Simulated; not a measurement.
An input meant for CdMe(CN) (C₂H₃CdN) (charge 0, singlet).

```yaml
crystal:
  periodic: [false, false, false]
  atoms:
    - {symbol: Cd, position_ang: [0.000586, 0.005388, -0.600221]}
    - {symbol: C, position_ang: [-0.003384, -0.014643, 1.499344]}
    - {symbol: H, position_ang: [0.777895, 0.665765, 1.890544]}
    - {symbol: H, position_ang: [0.197007, -1.038962, 1.869511]}
    - {symbol: H, position_ang: [-0.988986, 0.316407, 1.880653]}
    - {symbol: C, position_ang: [0.005591, 0.026130, -2.682075]}
    - {symbol: N, position_ang: [0.011282, 0.039915, -3.857755]}
basis:
  gaussian: {orbitals: STO-3G, final_grid: {core_spheres: 1, valence_spheres: 1, degree: 3}}
magnetization: {spin_polarized: true, initial_magnetization: 0}
hamiltonian: {xc: {name: wB97M-V}}
scf: {omitted_lower_state_checks: [starts]}
output: {forces: true}
```

```sh
$ dft run in.yaml --threads 4 --pin off --events-out ev --progress --plain --max-ram 3916MiB
```

It prints (some lines left out):

```
Functional definition: wB97M-V
605 factors; integrals over basis functions are off by at most 1.2e-3 eV
138 factors; integrals over basis functions are off by at most 1.1e-5 eV
mean field evaluation 1: about -150877.8443 eV, gradient 2.3e1 eV
mean field evaluation 2: about -150875.6003 eV, gradient 3.4e1 eV
mean field evaluation 4: about -150881.0675 eV, gradient 5.1e-1 eV
mean field evaluation 8: about -150883.2684 eV, gradient 3.9e0 eV
mean field evaluation 16: about -150883.8786 eV, gradient 3.5e-2 eV
mean field evaluation 32: about -150885.4702 eV, gradient 1.6e-3 eV
mean field -150885.47022458 eV, -5544.9387569082 hartree, gradient 3.2e-6 eV, S^2 1.158990; 0 other end points of the search recorded, 0 dependent functions left out
reference -150885.47022488 eV, -5544.9387569195 hartree; 35, 35 occupied and 10, 10 virtual orbitals, 605 factors
Total energy: -150885.47022488 eV, -5544.9387569195 hartree
Atom 0 at     0.000586     0.005388    -0.600221 Å, force    -0.209561    -1.012406    -1.873145 eV/Å
Atom 1 at    -0.003384    -0.014643     1.499344 Å, force    -2.022181    -1.339758     2.330014 eV/Å
Atom 2 at     0.777895     0.665765     1.890544 Å, force    -1.209206    -1.015695    -0.808906 eV/Å
Atom 3 at     0.197007    -1.038962     1.869511 Å, force     0.387908     2.815311    -1.063548 eV/Å
Atom 4 at    -0.988986     0.316407     1.880653 Å, force     2.826232     0.050514    -0.862993 eV/Å
Atom 5 at     0.005591     0.026130    -2.682075 Å, force     0.001719     0.088173     9.882849 eV/Å
Atom 6 at     0.011282     0.039915    -3.857755 Å, force     0.225087     0.413860    -7.604270 eV/Å
Dipole moment:    -0.029428     0.067622     0.981436 e Å
Checks for a lower state left out: starts
```

Q: Something in this input is off. What?

A: The integration grid is far too coarse. Self-consistency was reached. The result belongs to that input, not to the species as meant. The unrestricted singlet has broken spin symmetry (⟨S²⟩ up to 1.16).

Time and hardware: the calculation behind this (7 atoms in its input) took 19 s of wall time on 4 threads of Arm Neoverse V2. The host was shared, and the program was a development build.
